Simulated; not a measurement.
Am II, configuration [Rn] 5f7 7s1 (the NIST ground configuration).

All-electron calculation, non-relativistic Kohn-Sham, PBE, spin-polarised, spherical densities, point nucleus; open shells are filled with parallel spins first (spin-orbit coupling, left out, can overturn this in heavy ions); relativity is left out, which matters for an element this heavy. Program: a radial shooting solver on a logarithmic mesh with Libxc functionals.

Energy parts (hartree):
part                       energy
total                 -27700.1421
kinetic                27694.7587
electron-nucleus      -65705.5726
Hartree                10769.8079
exchange-correlation    -459.1361

Orbitals (lengths in bohr, moments of r in powers of bohr):
| orbital | occ. | eigenvalue (hartree) | <r^2> | <r> | <r^4> |
|---|---|---|---|---|---|
| 1s up | 1 | -3946.343 | 0.0003383 | 0.01591 | 2.880e-07 |
| 1s down | 1 | -3946.343 | 0.0003383 | 0.01591 | 2.880e-07 |
| 2s up | 1 | -688.9385 | 0.005182 | 0.06652 | 0.00004483 |
| 2s down | 1 | -688.9358 | 0.005182 | 0.06652 | 0.00004482 |
| 2p up | 3 | -667.2924 | 0.003801 | 0.05607 | 0.00002773 |
| 2p down | 3 | -667.2910 | 0.003801 | 0.05607 | 0.00002773 |
| 3s up | 1 | -175.4543 | 0.03107 | 0.1652 | 0.001428 |
| 3s down | 1 | -175.4148 | 0.03107 | 0.1652 | 0.001427 |
| 3p up | 3 | -164.7913 | 0.02830 | 0.1565 | 0.001234 |
| 3p down | 3 | -164.7552 | 0.02830 | 0.1565 | 0.001234 |
| 3d up | 5 | -144.8694 | 0.02134 | 0.1355 | 0.0007822 |
| 3d down | 5 | -144.8430 | 0.02134 | 0.1354 | 0.0007820 |
| 4s up | 1 | -45.00391 | 0.1381 | 0.3506 | 0.02698 |
| 4s down | 1 | -44.98943 | 0.1381 | 0.3505 | 0.02695 |
| 4p up | 3 | -40.02660 | 0.1382 | 0.3494 | 0.02756 |
| 4p down | 3 | -40.01103 | 0.1381 | 0.3493 | 0.02752 |
| 4d up | 5 | -30.73256 | 0.1360 | 0.3443 | 0.02817 |
| 4d down | 5 | -30.71356 | 0.1359 | 0.3443 | 0.02811 |
| 4f up | 7 | -17.81380 | 0.1256 | 0.3287 | 0.02751 |
| 4f down | 7 | -17.78329 | 0.1255 | 0.3286 | 0.02740 |
| 5s up | 1 | -9.92633 | 0.5766 | 0.7188 | 0.4642 |
| 5s down | 1 | -9.79041 | 0.5732 | 0.7167 | 0.4591 |
| 5p up | 3 | -7.96504 | 0.6264 | 0.7476 | 0.5580 |
| 5p down | 3 | -7.82201 | 0.6225 | 0.7452 | 0.5517 |
| 5d up | 5 | -4.52002 | 0.7739 | 0.8261 | 0.8988 |
| 5d down | 5 | -4.36332 | 0.7696 | 0.8235 | 0.8929 |
| 5f up | 7 | -0.60401 | 1.715 | 1.189 | 6.147 |
| 5f down | 0 | -0.45062 | 1.881 | 1.233 | 8.035 |
| 6s up | 1 | -1.56365 | 2.930 | 1.620 | 12.43 |
| 6s down | 1 | -1.45434 | 3.044 | 1.650 | 13.48 |
| 6p up | 3 | -1.02546 | 3.767 | 1.829 | 21.42 |
| 6p down | 3 | -0.93766 | 3.956 | 1.874 | 23.75 |
| 6d up | 0 | -0.30478 | 9.468 | 2.841 | 160.5 |
| 6d down | 0 | -0.25761 | 9.889 | 2.912 | 171.3 |
| 7s up | 1 | -0.29207 | 20.40 | 4.274 | 607.9 |
| 7p up | 0 | -0.19964 | 30.13 | 5.191 | 1333 |

The highest occupied level is 7s up at -7.948 eV. The configuration is held as typed, so some empty levels lie below it. Virial ratio -V/T = 2.00019. The spin density at the nucleus is 10.25 e/bohr^3 (1s 0.03, 2s -0.39, 3s -1.05, 4s 0.24, 5s -4.78, 6s 5.69, 7s 10.52). Summed over all electrons, <r^2> = 78.87 bohr^2, which gives a Langevin (diamagnetic) susceptibility term of -62.5 x 10^-6 cm^3/mol. The density falls to 0.001 e/bohr^3 at r = 4.69 bohr. Spin moment in Bohr magnetons: 8. For comparison, the ionisation energy in NIST's Atomic Spectra Database is 11.7 eV (semi-empirical). In exact Kohn-Sham theory the highest level is minus the ionisation energy, but local and semilocal functionals leave it too shallow, through self-interaction and a potential that decays too fast; potentials with the right tail come closer. The electron density at the nucleus is 6.195e+05 e/bohr^3.

The calculation behind this took 0.33 s (wall time) on one thread (processor not recorded).
